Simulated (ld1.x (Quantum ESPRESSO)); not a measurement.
Mo: PAW pseudisation with PBE, fully relativistic reference atom.

The input file (ld1.x (Quantum ESPRESSO) 7.5):

```
&input
   title='Mo', zed=42., rel=2, dft='PBE', iswitch=3,
   config='[Kr] 4d5 5s0 5p1', rel_dist='average',
   nld=5, rlderiv=2.60, eminld=-7.0, emaxld=5.0, deld=0.02
 /
 &inputp
   pseudotype=3, lpaw=.true., tm=.true., lloc=-1, rcloc=2.10,
   nlcc=.true., rcore=1.00,
   which_augfun='PSQ', rmatch_augfun_nc=.true.,
   file_pseudopw='Mo.UPF', file_wfcaegen='ae.wfc', file_wfcncgen='nc.wfc', file_beta='beta', file_chi='chi', file_wfcusgen='us.wfc'
 /
6
4S  1  0   2.00   0.00  1.45  1.55  0.0
5S  2  0   0.00   0.00  1.45  1.55  0.0
4P  2  1   6.00   0.00  1.65  2.15  0.0
5P  3  1   1.00   0.00  1.65  2.15  0.0
4D  3  2   5.00   0.00  1.85  2.40  0.0
4D  3  2   0.00   0.20  1.85  2.40  0.0
 &test
   configts(1)='4s2 4p6 4d5 5s0 5p1'
 /
```

Command:

```bash
ld1.x < Mo.in > Mo.out
```

Resulting log (shortened: banner, matrices, multipoles, cross overlaps and the repeated all-electron block are left out):

```
[... start of the log left out ...]
     Wfc 4P LC norm =  0.99976975 SC norm =  0.00023008 missing  0.00000018
     Speed at rcutus      0.393 a.u.,  v/c =  0.002864,  (v/c)^2 = -0.00000820

     Wfc 5P LC norm =  0.99998543 SC norm =  0.00001402 missing  0.00000055
     Speed at rcutus      0.310 a.u.,  v/c =  0.002264,  (v/c)^2 =  0.00000513

     Wfc 5P LC norm =  0.99998637 SC norm =  0.00001074 missing  0.00000289
     Speed at rcutus      0.281 a.u.,  v/c =  0.002050,  (v/c)^2 =  0.00000420

     Wfc 4D LC norm =  0.99989111 SC norm =  0.00010887 missing  0.00000002
     Speed at rcutus      0.480 a.u.,  v/c =  0.003500,  (v/c)^2 =  0.00001225

     Wfc 4D LC norm =  0.99989367 SC norm =  0.00010322 missing  0.00000311
     Speed at rcutus      0.488 a.u.,  v/c =  0.003559,  (v/c)^2 =  0.00001267
      Wfc-us  4S rcutus= 1.549  Estimated cut-off energy=    21.99 Ry
      Wfc-us  5S rcutus= 1.549  Estimated cut-off energy=    41.65 Ry
      Wfc-us  4P rcutus= 2.143  Estimated cut-off energy=    18.86 Ry
      Wfc-us  4P rcutus= 2.143  Estimated cut-off energy=    18.77 Ry
      Wfc-us  5P rcutus= 2.143  Estimated cut-off energy=    35.39 Ry
      Wfc-us  5P rcutus= 2.143  Estimated cut-off energy=    35.14 Ry
      Wfc-us  4D rcutus= 2.429  Estimated cut-off energy=    19.72 Ry
      Wfc-us  4D rcutus= 2.429  Estimated cut-off energy=    19.69 Ry
      Wfc-us  4D rcutus= 2.429  Estimated cut-off energy=    25.88 Ry
      Wfc-us  4D rcutus= 2.429  Estimated cut-off energy=    25.34 Ry

     Required augmentation: PSQ   radius:    2.400000

     Q pseudized with Bessel functions
     Expected ecutrho=     170.7546 due to l1=  0   l2=  2

 %%%%%%%%%%%%%%%%%%%%%%%%%%%%%%%%%%%%%%%%%%%%%%%%%%%%%%%%%%%%%%%%%%%%%%%%%%%%%%
     Error in routine new_paw_hamiltonian (1):
     negative rho
 %%%%%%%%%%%%%%%%%%%%%%%%%%%%%%%%%%%%%%%%%%%%%%%%%%%%%%%%%%%%%%%%%%%%%%%%%%%%%%

     stopping ...
```

The run stopped because the spherical valence density built from the smooth waves and the augmentation charge turned negative at some radius.

The run took about 0.21 s on one core of a shared server CPU.
